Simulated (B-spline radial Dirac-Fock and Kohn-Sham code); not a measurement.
How the binding energies of Lr add up

System: the free lawrencium atom, [Rn] 5f13 6d1 7s2 7p1 (an excited configuration); nuclear rms radius 5.9465 fm (A = 266).

Input file task.json (cfg lists n, l and occupation; rrms is the nuclear radius in fm):

```json
{"items": [{
  "Z": 103,
  "q": 0,
  "cfg": [[1, 0, 2], [2, 0, 2], [2, 1, 6], [3, 0, 2], [3, 1, 6], [3, 2, 10], [4, 0, 2], [4, 1, 6], [4, 2, 10], [4, 3, 14], [5, 0, 2], [5, 1, 6], [5, 2, 10], [5, 3, 13], [6, 0, 2], [6, 1, 6], [6, 2, 1], [7, 0, 2], [7, 1, 1]],
  "A": 266,
  "rrms": 5.9465,
  "do": ["binding"]
}]}
```

Launch: `python xray_run.py task.json out`

Method: Dirac-Fock energy differences between relaxed states, corrected for Breit and QED terms. Computed with a B-spline atomic structure program. The model has no electron correlation. Energies are counted from the vacuum level. Subshells whose hole state is unreliable or did not converge are left out.

All terms are in eV, carry their sign (relaxation lowers the binding energy) and add up to the binding energy; ⟨r⟩ is the mean radius of the orbital in the initial state.

```tsv
subshell	−ε (Koopmans)	relaxation	Gaunt	retardation	QED	binding energy	⟨r⟩ (bohr)
1s	154195.7	-120.15	-796.23	77.61	-385.75	152971.2	0.011
2s	30343.8	-73.01	-103.59	8.49	-69.02	30106.6	0.047
2p1/2	29365.0	-79.88	-172.50	14.48	-9.82	29117.2	0.037
2p3/2	22528.9	-70.98	-101.47	25.89	-9.90	22372.4	0.049
3s	8029.1	-43.56	-21.71	1.90	-16.07	7949.7	0.123
3p1/2	7578.0	-45.54	-35.48	2.33	-2.78	7496.5	0.115
3p3/2	5943.6	-40.61	-20.29	5.46	-2.81	5885.3	0.136
3d3/2	5251.1	-44.83	-15.59	1.62	1.00	5193.3	0.117
3d5/2	4946.8	-43.33	-11.05	1.76	0.29	4894.4	0.123
4s	2232.4	-22.98	-5.37	0.48	-4.44	2200.1	0.265
4p1/2	2020.0	-23.32	-8.84	0.54	-0.66	1987.7	0.262
4p3/2	1565.5	-20.70	-4.52	1.38	-0.70	1541.0	0.301
4d3/2	1233.5	-21.25	-2.82	0.24	0.31	1210.0	0.294
4d5/2	1153.9	-20.53	-1.68	0.29	0.13	1132.1	0.305
5s	548.2	-11.22	-1.30	0.11	-1.19	534.6	0.540
5p1/2	456.9	-10.91	-2.10	0.11	-0.14	443.8	0.555
5p3/2	337.3	-9.27	-0.93	0.33	-0.15	327.3	0.634
5d3/2	202.1	-8.41	-0.39	0.03	0.10	193.4	0.689
5d5/2	184.0	-7.95	-0.14	0.04	0.06	176.0	0.717
5f	29.22	-5.64	0.19	-0.04	0.06	23.80	0.965
6s	91.23	-3.61	-0.22	0.01	-0.24	87.17	1.177
6p1/2	60.15	-3.31	-0.33	0.01	-0.01	56.51	1.287
6p3/2	38.69	-2.45	-0.10	0.04	0.00	36.19	1.550
6d	7.99	-1.05	0.02	0.00	0.02	6.97	2.560
7s	9.13	-0.49	-0.01	0.00	-0.02	8.60	3.339
7p	4.06	-0.12	-0.01	0.00	0.00	3.94	5.369
```

For the deepest level, K (1s), the Breit terms make up -0.470 % of the binding energy, QED -0.252 % and orbital relaxation -0.079 %.
